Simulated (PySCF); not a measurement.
**Indirect couplings**

Molfile (atoms numbered from 1):
```
C5H8BFO2
     RDKit          3D

 17 16  0  0  0  0  0  0  0  0999 V2000
    0.6792   -2.2165   -0.0196 C   0  0  0  0  0  0  0  0  0  0  0  0
    0.5521   -0.8955   -0.2360 C   0  0  0  0  0  0  0  0  0  0  0  0
    1.7076   -0.0230   -0.0484 C   0  0  0  0  0  0  0  0  0  0  0  0
    1.7026    1.3013   -0.2174 C   0  0  0  0  0  0  0  0  0  0  0  0
    2.7971    2.0339   -0.0344 F   0  0  0  0  0  0  0  0  0  0  0  0
   -0.7542   -0.2831   -0.6547 C   0  0  0  0  0  0  0  0  0  0  0  0
   -1.4930    0.5904    0.4462 B   0  0  0  0  0  0  0  0  0  0  0  0
   -2.5732    1.3748    0.1436 O   0  0  0  0  0  0  0  0  0  0  0  0
   -1.0803    0.5526    1.7346 O   0  0  0  0  0  0  0  0  0  0  0  0
    1.6284   -2.6491    0.3070 H   0  0  0  0  0  0  0  0  0  0  0  0
   -0.1639   -2.8987   -0.1533 H   0  0  0  0  0  0  0  0  0  0  0  0
    2.6511   -0.4851    0.2573 H   0  0  0  0  0  0  0  0  0  0  0  0
    0.8418    1.9067   -0.5144 H   0  0  0  0  0  0  0  0  0  0  0  0
   -0.6133    0.3292   -1.5653 H   0  0  0  0  0  0  0  0  0  0  0  0
   -1.4542   -1.0845   -0.9496 H   0  0  0  0  0  0  0  0  0  0  0  0
   -2.8122    1.3552   -0.7869 H   0  0  0  0  0  0  0  0  0  0  0  0
   -1.6317    1.1062    2.2991 H   0  0  0  0  0  0  0  0  0  0  0  0
  1  2  2  0
  2  3  1  0
  3  4  2  0
  4  5  1  0
  2  6  1  0
  6  7  1  0
  7  8  1  0
  7  9  1  0
  1 10  1  0
  1 11  1  0
  3 12  1  0
  4 13  1  0
  6 14  1  0
  6 15  1  0
  8 16  1  0
  9 17  1  0
M  END
```

Couplings: B3LYP/pcJ-1 (spin–dipole term only in couplings to heteroatoms) in PySCF 2.14, geometry PBE0-D3(BJ)/def2-SVP; gas phase, one conformer, non-relativistic. Couplings are averaged over pairs made equivalent by symmetry, fast rotation or ring inversion, so a value needn't be that of the named pair in this geometry, while other rotamers aren't included; one pair stands for each set, and the list holds a selection of those of at least 1.5 Hz over up to four bonds, among pairs with at least one F or B or H atom (others weren't computed). One-bond C–F couplings come out tens of Hz too large with common functionals.

Isotopes: ¹³C, ¹⁹F, ¹H, ¹⁷O, ¹¹B. Couplings to quadrupolar nuclei such as 17O and 33S are rarely resolved in practice.

| pair | bonds | J (Hz) |
| --- | --- | --- |
| C1, H10 | 1 | ? |
| C1, H11 | 1 | ? |
| C3, H12 | 1 | 161.6 |
| C4, F5 | 1 | ? |
| C4, H13 | 1 | ? |
| C6, B7 | 1 | 68.2 |
| C6, H14 | 1 | 120.9 |
| B7, O8 | 1 | ? |
| O8, H16 | 1 | -82.2 |
| C2, B7 | 2 | -3.5 |
| C2, H14 | 2 | ? |
| C3, F5 | 2 | 15.3 |
| C3, H13 | 2 | 13.1 |
| F5, H13 | 2 | 88.9 |
| B7, H16 | 2 | -3.6 |
| H10, H11 | 2 | 2.1 |
| C1, B7 | 3 | 3.3 |
| C1, H12 | 3 | 6.1 |
| C2, H13 | 3 | 3.6 |
| C3, H14 | 3 | 4.5 |
| C6, H11 | 3 | 7.0 |
| C6, H16 | 3 | 3.9 |
| H12, H13 | 3 | ? |
| C1, F5 | 4 | 18.3 |
| C1, H13 | 4 | ? |
| B7, H11 | 4 | -1.6 |

Question: Estimate the withheld couplings, with signs.

Answer: 
- ¹J(C1,H10) = 168.0 Hz (bond length 1.093 Å, sp2 carbon)
- ¹J(C1,H11) = 167.9 Hz (bond length 1.093 Å, sp2 carbon)
- ¹J(C4,F5) = -339.8 Hz (bond length 1.330 Å)
- ¹J(C4,H13) = 200.7 Hz (bond length 1.093 Å, sp2 carbon)
- ¹J(B7,O8) = -7.9 Hz (bond length 1.369 Å)
- ²J(C2,H14) = -6.1 Hz (mean over equivalent pairs that range from -7.0 to -5.2 Hz in this conformer)
- ³J(H12,H13) = 12.4 Hz (dihedral angle 180°)
- ⁴J(C1,H13) = -1.7 Hz

Run time: the B3LYP/pcJ-1 indirect spin-spin coupling run behind this (17 atoms in its input) took 1.8 min on one thread of Arm Neoverse V2, with a peak memory of 1.4 GiB. The host was shared, so the time is rough.
